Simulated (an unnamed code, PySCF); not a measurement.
Gas-phase reaction R1 → P1, each structure at its B3LYP-D3(BJ)/def2-TZVP stationary point, reached from a drawn start; harmonic modes at that level show minima.
R1, C4H5 (SMILES [CH]=CC=C) (charge 0, multiplicity 2):
```tsv
atom	x (Å)	y (Å)	z (Å)
C	-1.8600	-0.8237	-0.2666
C	-0.5843	-0.5289	-0.3582
C	0.1155	0.4686	0.4412
C	1.4151	0.7381	0.3158
H	-2.5621	-1.4947	-0.7335
H	0.0251	-1.0671	-1.0921
H	-0.4823	1.0047	1.1701
H	2.0340	0.2164	-0.4049
H	1.8989	1.4866	0.9283
```
P1, C4H5 (SMILES C#C[CH]C) (charge 0, multiplicity 2):
```xyz
9

C      2.2538     0.3621     0.3433
C      1.1336    -0.1116     0.2434
C     -0.1272    -0.6304     0.1276
C     -1.3147     0.1716    -0.2925
H      3.2302     0.7695     0.4317
H     -0.2703    -1.6814     0.3535
H     -2.0904     0.1583     0.4807
H     -1.7698    -0.2460    -1.1970
H     -1.0452     1.2078    -0.4907
```

P less R. No zero-point or thermal terms; open shells are unrestricted. One arrangement of each flexible species, with no search for the lowest.

Correlated levels freeze the cores.

Run with the unnamed code with Gaussian orbitals; PySCF for the D3/D4 terms. All values are computed, each at the level named.

```
level                        reaction energy (kJ/mol)
---------------------------  ------------------------
HF/cc-pVDZ                                      -13.6
HF/cc-pVTZ                                      -18.0
BLYP-D3(BJ)/def2-TZVPP                          -42.4
r2SCAN/def2-TZVPP                               -42.9
r2SCAN-D3(BJ)/def2-TZVPP                        -42.7
BHLYP-D3(BJ)/def2-TZVPP                         -40.4
CAM-B3LYP-D3(BJ)/def2-TZVPP                       [?]
MP2/cc-pVDZ                                       [?]
MP2/cc-pVTZ                                       [?]
```

Problem. Complete the blanks.

Solution. 
- CAM-B3LYP-D3(BJ)/def2-TZVPP, reaction energy (kJ/mol): -44.7
- MP2/cc-pVDZ, reaction energy (kJ/mol): -63.9
- MP2/cc-pVTZ, reaction energy (kJ/mol): -73.4

Doubts at one or more of the structures used: a spin-contaminated determinant (HF/cc-pVDZ, HF/cc-pVTZ, MP2/cc-pVDZ, MP2/cc-pVTZ).
